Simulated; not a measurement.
Consider the ligand exchange at a B–C bond: `BC1C=N1` + `[OH][AlH][CH2]S` → `B[O][AlH][CH2]S` + `C1=NC1`.

Program: an electronic-structure code. Geometries: PBE0-D4/def2-TZVP. ΔE: electronic, gas phase. CBS: MP2 limit from def2 TZ/QZ plus the TZ coupled-cluster correction, frozen cores. DFT in def2-TZVPP. B3LYP here is the variant with VWN-RPA as its local correlation; programs differ in this. One conformer a species, not always the lowest.

| level | ΔE (kJ/mol) | difference from CCSD(T)/CBS |
| --- | --- | --- |
| PBE-D4 | -108.4 | 6.8 |
| r2SCAN-D4 | -113.1 | 2.1 |
| PBE0-D4 | -114.6 | 0.6 |
| B3LYP-D4 | -119.7 | -4.5 |
| ωB97X-V | -119.6 | -4.4 |
| ωB97M-V | -117.7 | -2.5 |
| B2PLYP | -118.6 | -3.4 |
| PBE | -108.5 | 6.7 |
| r2SCAN | -112.9 | 2.3 |
| PBE0 | -114.5 | 0.7 |
| B3LYP | -120.1 | -4.9 |
| HF/def2-TZVPP | -136.6 | -21.4 |
| MP2/def2-TZVPP | -114.1 | 1.1 |
| SCS-MP2/def2-TZVPP | -118.4 | -3.2 |
| CCSD/def2-TZVPP | -121.0 | -5.8 |
| CCSD(T)/def2-TZVPP | -117.2 | -2.0 |
| HF/def2-QZVPP | -137.4 | -22.2 |
| MP2/def2-QZVPP | -113.2 | 2.0 |
| SCS-MP2/def2-QZVPP | -117.5 | -2.3 |
| HF/CBS(def2) | -137.5 | -22.3 |
| MP2/CBS(def2) | -112.1 | 3.1 |
| CCSD/CBS(def2) | -119.0 | -3.8 |
| CCSD(T)/CBS | -115.2 | 0 |

Largest T1 diagnostic among the species: 0.013.

In def2-TZVPP, CCSD(T) changes the Hartree–Fock value by +19.4 kJ/mol (the triples alone add +3.8 kJ/mol) and MP2 changes it by +22.6 kJ/mol. From PBE to PBE0 (25 % exact exchange), in def2-TZVPP and without D4, ΔE moves by −6.0 kJ/mol.

CCSD(T)/CBS has its own doubt, a few kJ/mol and more with outer-core shells, so smaller differences from it don't rank the levels.

Wall-clock times of runs on species here (6 to 11 atoms): PBE-D4/def2-TZVPP single point (4 runs), 1.1 to 3.4 s each on 2 to 4 threads; r2SCAN-D4/def2-TZVPP single point (4 runs), 2.2 to 7 s each on 2 to 4 threads; MP2/def2-QZVPP single point (4 runs), 6 to 24 s each on 2 to 4 threads; PBE0-D4/def2-TZVP vibrational analysis (3 runs), 30 s to 2.5 min each on 2 threads. They ran on Arm Neoverse V1 or Arm Neoverse V2. The hosts were shared with other jobs. The program was a development build.
